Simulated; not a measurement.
Basis-set extrapolation for CH₅F₂NOSi (`N[SiH](F)OCF`) (PBE0-D4/def2-TZVP geometry, frozen core, the Gaussian-basis code of the program). Multiplicity 1, RHF reference.

```csv
,def2-TZVPP,def2-QZVPP
HF,-658.238346,-658.265614
MP2 correlation,-1.229006,-1.333507
CCSD(T) correlation,-1.297551,not run
```

Energies in hartree. Use E(X) = E(∞) + A·exp(−7.88·√X) for Hartree–Fock and E(X) = E(∞) + B·X^(−2.97) for correlation, with X = 3 and 4, and add CCSD(T) minus MP2 of the smaller set to the MP2 limit.

**Question.** What is the CCSD(T) energy at the basis-set limit?

**Answer.** HF limit: -658.265614 + (-0.027268) × 0.13774 = -658.26937. MP2 limit: -1.333507 + (-0.104501) × 0.74074 = -1.41092. Higher-order term: -1.297551 − (-1.229006) = -0.06854. Total: -659.74883 hartree, 559.1 kJ/mol below CCSD(T)/def2-TZVPP.

Wall-clock times of runs on this molecule (11 atoms): PBE0-D4/def2-TZVPP single point, 3.3 s; CCSD(T)/def2-TZVPP single point, 5.3 min. They ran on 4 threads of Arm Neoverse V2. The hosts were shared, so the times are rough. The program was a development build.
